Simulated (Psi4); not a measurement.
Level of theory: SAPT0/jun-cc-pVDZ, frozen core run with Psi4 1.11.

Psi4 input:

```
molecule {
0 1
F 0.82046503 -0.00000000 0.00000000
Cl -0.82046503 0.00000000 -0.00000000
--
0 1
Se -3.36844518 0.24940908 0.33954472
H -3.36188566 1.61317507 -0.21020897
H -4.63546330 -0.05478199 -0.34182354
units angstrom
symmetry c1
no_reorient
no_com
}
set basis jun-cc-pvdz
set scf_type df
set freeze_core true
energy('sapt0')
```

Part of the output:

```
    SAPT Results
  --------------------------------------------------------------------------------------------------------
    Electrostatics                -32.87806615 [mEh]     -20.63129799 [kcal/mol]     -86.32135079 [kJ/mol]
      Elst10,r                    -32.87806615 [mEh]     -20.63129799 [kcal/mol]     -86.32135079 [kJ/mol]

    Exchange                       77.04684981 [mEh]      48.34762818 [kcal/mol]     202.28647631 [kJ/mol]
      Exch10                       77.04684981 [mEh]      48.34762818 [kcal/mol]     202.28647631 [kJ/mol]
      Exch10(S^2)                  74.03385045 [mEh]      46.45694254 [kcal/mol]     194.37584758 [kJ/mol]

    Induction                     -25.92103772 [mEh]     -16.26569674 [kcal/mol]     -68.05567515 [kJ/mol]
      Ind20,r                    -112.46124422 [mEh]     -70.57049618 [kcal/mol]    -295.26695602 [kJ/mol]
      Exch-Ind20,r                 98.40550305 [mEh]      61.75038544 [kcal/mol]     258.36361267 [kJ/mol]
      delta HF,r (2)              -11.86529655 [mEh]      -7.44558600 [kcal/mol]     -31.15233181 [kJ/mol]

    Dispersion                     -9.80557203 [mEh]      -6.15308934 [kcal/mol]     -25.74452582 [kJ/mol]
      Disp20                      -12.77515029 [mEh]      -8.01652784 [kcal/mol]     -33.54115246 [kJ/mol]
      Exch-Disp20                   2.96957826 [mEh]       1.86343849 [kcal/mol]       7.79662665 [kJ/mol]
      Disp20 (SS)                  -6.38757514 [mEh]      -4.00826392 [kcal/mol]     -16.77057623 [kJ/mol]
      Disp20 (OS)                  -6.38757514 [mEh]      -4.00826392 [kcal/mol]     -16.77057623 [kJ/mol]
      Exch-Disp20 (SS)              1.29166714 [mEh]       0.81053337 [kcal/mol]       3.39127162 [kJ/mol]
      Exch-Disp20 (OS)              1.67791111 [mEh]       1.05290512 [kcal/mol]       4.40535502 [kJ/mol]

  Total HF                         18.24774594 [mEh]      11.45063345 [kcal/mol]      47.90945036 [kJ/mol]
  Total SAPT0                       8.44217391 [mEh]       5.29754411 [kcal/mol]      22.16492455 [kJ/mol]
```
